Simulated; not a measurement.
The terbium ion Tb4+, configuration [Kr] 4d10 4f7 5s2 5p5 6s1 (not the ground configuration).

All-electron calculation, scalar-relativistic Kohn-Sham, PBEsol, spin-unpolarised, spherical densities, finite nucleus; Fermi nuclear charge, rms radius 5.06 fm. Program: a radial shooting solver on a logarithmic mesh with Libxc functionals.

Energy parts (hartree):
total: -11699.5222
kinetic: 12589.9266
electron-nucleus: -28463.4536
Hartree: 4423.6843
exchange-correlation: -249.6796

Orbitals (lengths in bohr, moments of r in powers of bohr; r(max) is where P^2 peaks):
orbital,occ.,eigenvalue (hartree),r(max),<1/r>
1s,2,-1906.933,0.01365,73.06
2s,2,-317.9999,0.07753,16.96
2p,6,-282.8829,0.06281,15.80
3s,2,-72.30684,0.2199,6.233
3p,6,-61.47476,0.2159,5.853
3d,10,-47.34152,0.1764,5.553
4s,2,-16.09522,0.5042,2.636
4p,6,-12.51561,0.5262,2.422
4d,10,-7.59706,0.5450,2.142
5s,2,-3.61980,1.149,1.059
5p,5,-2.68614,1.283,0.9197
4f,7,-2.22302,0.5424,1.646
5d,0,-1.51621,1.614,0.6887
6s,1,-1.27435,2.597,0.4707
6p,0,-1.01976,2.995,0.4084
5f,0,-0.67201,2.974,0.3760
7s,0,-0.64111,4.979,0.2659

The highest occupied level is 6s at -34.677 eV. The configuration is held as typed, so some empty levels lie below it. The electron density at the nucleus is 7.195e+05 e/bohr^3 (large components only).

Run on one thread of a shared host, so times are rough (AMD EPYC 7R43 64-Core Processor): 0.14 s of CPU time, 0.14 s wall, 14 iterations on 2266 mesh points.
